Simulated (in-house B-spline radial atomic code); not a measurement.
Ionisation energies along the 115-electron series, configuration 1s2 2s2 2p6 3s2 3p6 3d10 4s2 4p6 4d10 4f14 5s2 5p6 5d10 5f14 6s2 6p6 6d10 7s2 7p1/2(2) 7p3/2(1), as differences of self-consistent energies. Dirac energy differences include first-order Breit, QED and recoil terms. NIST's values go from ground level to ground level; the uncertainty of those that are theory runs from under 0.1 % in few-electron ions to several per cent in heavy many-electron ones. Computed with an all-electron radial atomic-structure program (B-spline basis): Dirac-Hartree-Fock, jj configuration that fills j = l - 1/2 first, finite nuclei.

For ions that NIST doesn't list, the configuration is carried over from the isoelectronic series.

A number in brackets counts the electrons of a j subshell.

```tsv
ion	configuration after	ionisation energy (eV)	IE/(q+1)² (eV)	-ε less Coulomb ΔSCF (eV)	Breit and QED recoil part (eV)
Mc	[Rn] 5f14 6d10 7s2 7p1/2(2)	4.80	4.8041	0.14411	0.011576
Lv+	[Rn] 5f14 6d10 7s2 7p1/2(2)	12.68	3.1701	0.18362	0.0076023
Ts2+	[Rn] 5f14 6d10 7s2 7p1/2(2)	21.89	2.4321	0.19877	0.0011711
Og3+	[Rn] 5f14 6d10 7s2 7p1/2(2)	32.20	2.0123	0.20706	-0.006633
```

Cost: 8 timed runs behind this needed 1.5 to 3 s of wall time each (median 1.8 s), on one thread (processor not recorded).
